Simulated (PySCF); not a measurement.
C₉H₁₂, triplet, at a GFN2-xTB geometry (a higher spin typed on purpose: for a closed-shell molecule this is an excited state) (in this run its highest filled SCF level lies above zero, so its values depend strongly on the basis, on diffuse functions most of all). Base run: PBE/STO-3G run with PySCF.

The PySCF input:
```python
from pyscf import gto, scf, dft

mol = gto.Mole()
mol.atom = '''
    C    -2.43845556   -1.58295786   -0.17446421
    C    -1.24197668   -0.71101951   -0.08901651
    C    -1.27777473    0.65544927   -0.09386595
    C    -0.12222693    1.42802585   -0.01122690
    C    -0.11461082    2.90766737   -0.01311012
    C     1.20413069    0.72398135    0.08624695
    C     1.27017564   -0.64099511    0.09329033
    C     2.58762237   -1.35578488    0.19013481
    C     0.09727611   -1.39423723    0.00935944
    H    -2.50076667   -2.23451925    0.70182125
    H    -3.35118623   -0.99580443   -0.24170971
    H    -2.37367139   -2.23740107   -1.04841971
    H    -2.23303238    1.16020278   -0.16406391
    H     0.35266926    3.29325032    0.89901907
    H    -1.12266172    3.30882257   -0.08697113
    H     0.47963376    3.29037146   -0.84942077
    H     2.08845806    1.33660313    0.14945446
    H     3.41073927   -0.64846596    0.24874154
    H     2.60849988   -1.99026061    1.07521912
    H     2.73599768   -1.99315155   -0.68056494
    H     0.12035998   -2.47042296    0.01280766
'''
mol.basis = 'sto-3g'
mol.spin = 2
mol.verbose = 4
mol.build()

mf = dft.UKS(mol)
mf.xc = 'pbe'
mf.kernel()
mf.analyze()
```

Each row names what was changed in the base input (with any setting that the change needs).

```
change                                     ΔE vs base (mEh)  grid points  electrons on the grid
-----------------------------------------  ----------------  -----------  ---------------------
base                                                  0.000       244760               65.99995
grids.radi_method = gauss_chebyshev                   0.000       237960               65.99995
grids.radi_method = mura_knowles                      0.000       232448               65.99995
grids.level = 0                                     -37.437        17216               66.00030
grids.atom_grid = (30, 110)                          -0.807        51696               66.00141
grids.radi_method = delley                            0.000       262040               65.99995
grids.atom_grid = (150, 974)                         -0.010      1701184               66.00000
grids.becke_scheme = stratmann                       -0.001       244760               65.99995
grids.level = 1                                      -0.047        76288               66.00015
grids.atom_grid = (75, 302)                           0.000       305120               65.99995
grids.prune = dft.gen_grid.treutler_prune            -0.002       210528               65.99995
```

Open shells are given as the SCF converged; they aren't shown to be the lowest states, and a large step between rows can be another state.
